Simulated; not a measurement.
One start relaxed at several levels (unnamed code in def2-TZVP; PBE unrestricted, r2SCAN unrestricted, B3LYP (VWN5) unrestricted, PBE0 unrestricted): [VO]+, multiplicity 1.

```xyz
2

V     -0.0038    -0.0030    -1.0011
O      0.0038     0.0030     1.0011
```
Charge +1, spin multiplicity 1.

Bonds are judged by distance (1.2 times the sum of covalent radii, 1.32 for bridging hydrogen, 1.5 where pieces are held stiffly; atoms across a flat four-ring of two O, N, S or halogen bridges, and doubly bridged s-block atoms, are not joined).

The multiplicity alone is fixed; the levels may sit in different spatial states.

```json
[
 {"level": "PBE", "first stationary point": "minimum", "lowering from it (kcal/mol)": "0.0", "final structure": "same bonds", "point group": "C∞v", "O–V bonds (Å)": "1.541", "lowest mode (cm⁻¹)": "1136", "rough cost (core-s, shared machine)": "60"},
 {"level": "r2SCAN", "first stationary point": "minimum", "lowering from it (kcal/mol)": "0.0", "final structure": "same bonds", "point group": "C∞v", "O–V bonds (Å)": "1.531", "lowest mode (cm⁻¹)": "1174", "rough cost (core-s, shared machine)": "100"},
 {"level": "B3LYP (VWN5)", "first stationary point": "minimum", "lowering from it (kcal/mol)": "0.0", "final structure": "same bonds", "point group": "C∞v", "O–V bonds (Å)": "1.531", "lowest mode (cm⁻¹)": "1177", "rough cost (core-s, shared machine)": "90"},
 {"level": "PBE0", "first stationary point": "minimum", "lowering from it (kcal/mol)": "0.0", "final structure": "same bonds", "point group": "C∞v", "O–V bonds (Å)": "1.518", "lowest mode (cm⁻¹)": "1210", "rough cost (core-s, shared machine)": "80"}
]
```

With <S²> = 1.00, this M_S = 0 solution mixes singlet and triplet and is not a pure singlet.
PBE: At this level the state lies 8.30 kcal/mol above the end found at multiplicity 3.
r2SCAN: At this level the state lies 4.99 kcal/mol above the end found at multiplicity 3.
B3LYP (VWN5): At this level the state lies 7.64 kcal/mol above the end found at multiplicity 3.
PBE0: At this level the state lies 9.02 kcal/mol above the end found at multiplicity 3.
